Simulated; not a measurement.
MgMe(vinyl) (C3H6Mg) was relaxed with PBE-D4 (def2-SVP) in these states: charge +1 doublet, neutral singlet. The geometries follow in no particular order.

A:

Cartesian coordinates in Å:
```
Mg -0.0250 0.4726 0.2975
C 1.1635 1.6060 1.6142
H 2.1559 1.8484 1.1763
H 1.3557 1.0719 2.5698
H 0.6808 2.5726 1.8762
C -1.1956 -0.6698 -1.0185
C -0.7665 -1.8313 -1.5676
H -2.2213 -0.3712 -1.3238
H 0.2340 -2.2606 -1.3612
H -1.3816 -2.4386 -2.2629
```

B:

```xyz
10

Mg    0.201    0.523    0.002
C     1.968    1.723   -0.365
H     2.264    1.479   -1.403
H     2.685    1.380    0.405
H     1.618    2.764   -0.228
C    -1.584   -0.664    0.322
C    -1.560   -1.991    0.221
H    -2.438   -0.030    0.639
H    -0.751   -2.595   -0.231
H    -2.403   -2.588    0.638
```

**Question.** Judge from the bond lengths which geometry belongs to which state (an estimate).

**Answer.** A is the neutral singlet (Mg1–C6 2.099 Å, Mg1–C2 2.105 Å, C6–C7 1.355 Å); B is the charge +1 doublet (Mg1–C6 2.167 Å, Mg1–C2 2.167 Å, C6–C7 1.331 Å).

Of two timed runs behind this (PBE-D4/def2-SVP relaxation; inputs of 10 atoms), the shorter took 3.5 s of wall time and the longer 18 s, on 4 threads of Arm Neoverse V1. The hosts were shared with other jobs. The program was a development build.
